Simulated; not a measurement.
Reactions of `[CH3][AlH][SiH2]Br`.

Gas-phase electronic energies from the program, PBE0-D4/def2-TZVP geometries. CBS: MP2 limit from def2 TZ/QZ plus the TZ coupled-cluster correction, frozen cores. This one scheme is used for every species, atoms too. No spin–orbit coupling; open shells (•) take unrestricted orbitals. Spin–orbit coupling would lower the free atoms: a little for Al, C, Si; clearly for Br. For Br, Se outer-core shells are correlated without core-valence functions, so the limit isn't a true one: a few kJ/mol of doubt a bond, and 10 to 20 or more in all where bonds break to atoms. Scalar relativity is left out up to krypton. Each species was taken in one conformer, which may not be the lowest. Close contacts that the SMILES don't draw, and that count in the energies: Br···Al 2.67 Å in `[CH3][AlH][SiH2]Br`.

Task: Order these by ΔE at CCSD(T)/CBS, lowest first. (An estimate is asked.)
A. `[CH3][AlH][SiH2]Br` + `OC[SiH2]Cl` → `OC[SiH2]Br` + `[CH3][AlH][SiH2]Cl`
B. `[CH3][AlH][SiH2]Br` + `N=C(Cl)[SeH]` → `[CH3][AlH][C](=N)[SeH]` + `Cl[SiH2]Br`
C. `[CH3][AlH][SiH2]Br` + `O[SiH3]` → `[SiH3]O[SiH2]Br` + `[CH3][AlH2]`
D. `[CH3][AlH][SiH2]Br` + `BO` → `BO[SiH2]Br` + `[CH3][AlH2]`
E. `[CH3][AlH][SiH2]Br` → Al• + Br• + C• + 6 H• + Si•
F. `[CH3][AlH][SiH2]Br` + `[NH2][AlH2]` → `[CH3][AlH][NH][AlH2]` + `[SiH3]Br`
G. `[CH3][AlH][SiH2]Br` + `C[Si]Br` → `[CH3][AlH][SiH2]C` + `Br[Si]Br`
H. `[CH3][AlH][SiH2]Br` + `C=NB[SiH3]` → `C=[N][AlH][SiH2]Br` + `CB[SiH3]`

Result: B (-150.0 kJ/mol), C (-105.5 kJ/mol), F (-89.6 kJ/mol), D (-75.7 kJ/mol), G (-24.5 kJ/mol), A (+7.7 kJ/mol), H (+47.6 kJ/mol), E (+3082.7 kJ/mol).

Largest T1 diagnostic: 0.018, for Al•.

Wall times of runs on species here (3 to 13 atoms): PBE0-D4/def2-TZVP relaxation (21 runs), 3.9 s to 7.7 min each on 2 to 4 threads, plus one NVIDIA H100 GPU for one of the runs; PBE0-D4/def2-TZVP vibrational analysis (19 runs), 13 s to 5.8 min each on 2 to 4 threads, plus one NVIDIA H100 GPU for one of the runs. They ran on various AMD EPYC, Arm Neoverse and Intel Xeon processors (where recorded). Some hosts and some GPUs were shared, so the times are rough. The program was a development build.
